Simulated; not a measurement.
Values are calculated unless marked as measured or tabulated.
Task: The mean radii <r> (bohr) of the occupied orbitals of an atom or ion are listed with their occupations. Code: a radial shooting solver on a logarithmic mesh with Libxc functionals. Model: scalar-relativistic Kohn-Sham, PBE, spin-polarised, spherical densities, point nucleus.

orbital  occ.      <r>
1s up       1  0.01157
1s down     1  0.01157
2s up       1  0.04855
2s down     1  0.04855
2p up       3  0.04690
2p down     3  0.04690
3s up       1   0.1249
3s down     1   0.1249
3p up       3   0.1313
3p down     3   0.1313
3d up       5   0.1199
3d down     5   0.1199
4s up       1   0.2537
4s down     1   0.2537
4p up       3   0.2717
4p down     3   0.2717
4d up       5   0.2712
4d down     3   0.2713

Name the element and its charge. Open shells, if any, are filled with parallel spins first.

Result: Z = 102, nobelium, charge +58: No58+ in [Kr] 4d8. The 1s radius gives Z: for a bare nucleus <r> = (2 gamma + 1)/(2Z) with gamma = sqrt(1 - (Z/c)^2), 0.01145 bohr for Z = 102, and screening makes it slightly larger (0.01157 here). The occupations add up to 44, and the charge is Z minus that.

Cost: the run behind this needed 2.4 s of wall time on one thread (processor not recorded).
